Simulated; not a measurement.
C₂H₅Te, charge +1, singlet, at a GFN2-xTB geometry (a state made from the parent by changing its charge) (all electrons, no relativity). Base run: R2SCAN/3-21G run with an electronic-structure code.

Here is a job for the program.
Input:
```yaml
crystal:
  periodic: [false, false, false]
  atoms:
    - {symbol: C, position_ang: [1.64234883, -0.04159965, -0.71324096]}
    - {symbol: Te, position_ang: [-0.01168433, -0.05055811, 0.34750730]}
    - {symbol: C, position_ang: [-1.41990863, 0.30999182, -1.22855611]}
    - {symbol: H, position_ang: [2.59260242, -0.20118870, -0.21337700]}
    - {symbol: H, position_ang: [1.66449106, 0.11594595, -1.78748890]}
    - {symbol: H, position_ang: [-1.96579471, 1.22505367, -0.98948706]}
    - {symbol: H, position_ang: [-0.89533832, 0.40414305, -2.17981766]}
    - {symbol: H, position_ang: [-2.12301646, -0.52528514, -1.24942651]}
basis:
  gaussian:
    orbitals: 3-21G.json
hamiltonian:
  xc: r2scan
total_charge: 1
```
The basis file holds 3-21G in the JSON format of the Basis Set Exchange.

Variants of this job, named by their change:

```tsv
change	ΔE vs base (mEh)
base	0.000
occupation = up:A':25 A'':9 down:A':25 A'':9	0.000
occupation = up:A':26 A'':8 down:A':26 A'':8	531.7
symmetry_tolerance_ang = 0.01	0.000
occupation = up:A':24 A'':10 down:A':24 A'':10	408.4
```
